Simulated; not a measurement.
Relaxations of different proposals for one formula. [ZnI2]+. Multiplicity 2 throughout.

Atoms are numbered as in this geometry, which each start damages in one way:

```xyz
3

Zn     0.0000     0.0000     0.0000
I     -0.2203     1.9003    -1.5215
I      0.2203    -1.9003     1.5215
```
Charge +1, spin multiplicity 2.

A. all coordinates scaled by 0.88
B. all coordinates scaled by 1.25
C. positions of Zn1 and I3 exchanged
D. bond Zn1-I3 stretched by 0.9 A

Say which proposals end with the intended bond graph after optimisation with PBE0/def2-TZVP with def2 ECPs, unrestricted.

A, B, D. The others end as: C → lost Zn–I; formed I–I (bonds: 1 I–I, 1 I–Zn).

```
   first stationary point  ΔE (kcal/mol)
-  ----------------------  -------------
A                 minimum            0.0
B                 minimum            0.0
C                 minimum           33.3
D                 minimum            0.0
```

ΔE is the electronic energy of the final structure above the lowest one found. Bonds are judged by distance (1.2 times the sum of covalent radii, 1.32 for bridging hydrogen, 1.5 where pieces are held stiffly; atoms across a flat four-ring of two O, N, S or halogen bridges, and doubly bridged s-block atoms, are not joined). These are local relaxations, not a global search.
Spin–orbit coupling is left out, which matters for heavy atoms. The multiplicity was held at 2; other spin states were not compared, and one may lie lower.
C: This linear structure has bending modes that are not degenerate, as happens for one component of a Π or Δ state; one real determinant describes such a state only in part.
